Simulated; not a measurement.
Computed with an electronic-structure code on PBE0-D4/def2-TZVP structures; ΔE is electronic, products minus reactants. CCSD(T)/CBS is the MP2 limit (def2-TZVPP, def2-QZVPP) plus CCSD(T) − MP2 in def2-TZVPP, frozen cores. This one scheme is used for every species. DFT in def2-TZVPP. For Ga outer-core shells are correlated without core-valence functions, which leaves a few kJ/mol of doubt a bond. Scalar relativity is left out up to krypton. Each species was taken in one conformer, which may not be the lowest. Close contacts that the SMILES don't draw, and that count in the energies: Ga···S 2.64 Å in `SB[CH2][GaH2]`; Ga···S 2.62 Å in `S[CH2][GaH2]`.

`SB[CH2][GaH2]` + H₂S → `S[CH2][GaH2]` + `BS`  (substitution at a C–B bond)

`SB[CH2][GaH2]`:

Z-matrix (Å, degrees):
```
Ga
B 1 2.364
S 1 2.641 2 43.3
C 1 2.112 2 38.3 3 -128.2
H 1 1.559 2 130.3 3 -58.4
H 1 1.562 2 100.8 3 101.9
H 2 1.192 1 118.4 3 -113.5
H 3 1.343 1 107.2 2 89.4
H 4 1.086 1 117.9 2 -117.9
H 4 1.089 1 96.7 2 121.5
```

H₂S:

Z-matrix (Å, degrees):
```
S
H 1 1.341
H 1 1.341 2 92.3
```

`S[CH2][GaH2]`:

```xyz
8

S    -1.577   -0.240    0.206
C    -0.154   -0.013   -0.942
Ga    0.900    0.490    0.650
H    -1.225   -1.449    0.674
H    -0.438    0.806   -1.600
H     0.021   -0.916   -1.518
H     1.526   -0.678    1.485
H     0.946    2.000    1.046
```

`BS`:

Cartesian coordinates in Å:
```
B 0.379 -0.302 -0.318
S -1.215 0.366 0.039
H 0.462 -0.939 -1.322
H 1.306 -0.119 0.407
H -0.932 0.993 1.194
```

| level | ΔE (kJ/mol) |
| --- | --- |
| r2SCANh | 81.3 |
| CCSD(T)/def2-TZVPP | 81.2 |

(1) What does CCSD(T)/CBS give? (Best estimate.)

Largest T1 diagnostic among the species: 0.015.

## Answers

(1) The program gave: +80.3 kJ/mol. The listed levels differ from it by 1.0, 0.9 kJ/mol.

From BLYP to BHLYP (50 % exact exchange), in def2-TZVPP and without D4, ΔE moves by +5.3 kJ/mol. Leaving LDA and LC-ωPBE aside and taking each functional with its dispersion term where it has one, the values, not all of them listed here, spread over 10.8 kJ/mol, from BLYP-D4 to PBE0-D4. LDA lies +14.7 kJ/mol from PBE without D4.

CCSD(T)/CBS has its own doubt, a few kJ/mol and more with outer-core shells, so smaller differences from it don't rank the levels.

Wall-clock times of runs on species here (3 to 10 atoms): BLYP-D4/def2-TZVPP single point (4 runs), 0.2 to 2.1 s each on 2 to 4 threads; PBE0-D4/def2-TZVPP single point (4 runs), 0.25 to 3.3 s each on 2 to 4 threads; CCSD(T)/def2-QZVPP single point (2 runs), 8 to 12 s each on 2 threads; PBE0-D4/def2-TZVP relaxation (4 runs), 0.6 to 24 s each on 2 to 4 threads; CCSD(T)/def2-TZVPP single point (4 runs), 0.3 to 63 s each on 2 to 4 threads; PBE0-D4/def2-TZVP vibrational analysis (4 runs), 2.9 to 93 s each on 2 to 4 threads. They ran on various AMD EPYC, Arm Neoverse and Intel Xeon processors (where recorded). Some hosts were shared, so the times are rough. The program was a development build.
